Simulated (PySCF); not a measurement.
C₅H₆O₂, SMILES C(C#C)C1OCO1.

Geometry: PBE0-D3(BJ)/def2-SVP. This is a generated structure with no PubChem entry under its InChIKey; it may be hypothetical. Other conformers were not sampled.

Two levels are set side by side: PBE/def2-TZVP (PySCF) and r2SCAN/def2-TZVP (PySCF). Same geometry, gas phase. Differences are taken from unrounded values.

| quantity | r2SCAN |
|---|---|
| orbital gap (eV) | 6.16 |
| highest occupied level (eV) | -6.06 |
| lowest empty level (eV) | 0.10 |
| dipole moment (D) | 0.45 |
| mean polarisability (bohr³) | 61.7 |

Problem. What does PBE give, and how far is it from r2SCAN? (An estimate is asked for; the answer gives what the named calculation found.)

Solution. 
```
quantity                       PBE  PBE minus r2SCAN
---------------------------  -----  ----------------
orbital gap (eV)              5.52             -0.64
highest occupied level (eV)  -5.77              0.29
lowest empty level (eV)      -0.25             -0.35
dipole moment (D)             0.44             -0.01
mean polarisability (bohr³)   63.2               1.5
```

Rough cost on one machine, each run with all the roots and properties that it gave: r2SCAN against PBE about 4 times.
